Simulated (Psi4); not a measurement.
C2H2Cl (SMILES C=[C]Cl), doublet (typed; the unrestricted solution is spin-contaminated), geometry from GFN2-xTB.

Input for Psi4:
```
memory 2 GB

molecule {
0 2
C     0.10210539    0.67520826    0.00485216
C     1.34731481    1.04507097    0.01187153
Cl   -0.73486159   -0.75123729   -0.00767688
H     2.19266263    0.35806744    0.01041576
H     1.60346329    2.09129104    0.01974902
}

set {
  basis cc-pvdz
  reference uhf
}

energy('mp2')
print_variables()
```

**Question.** What does this run give for the nuclear repulsion energy, number of basis functions, SCF-reference <S^2>, MP2 correlation energy, total energy?

**Answer.** 
| Quantity | Value |
|---|---|
| nuclear repulsion energy | 81.4374 Eh |
| number of basis functions | 56 |
| SCF-reference <S^2> | 0.935 |
| MP2 correlation energy | -0.3727 Eh |
| total energy | -536.6918 Eh |

These values belong to the state on which the SCF converged, which isn't shown to be the lowest.
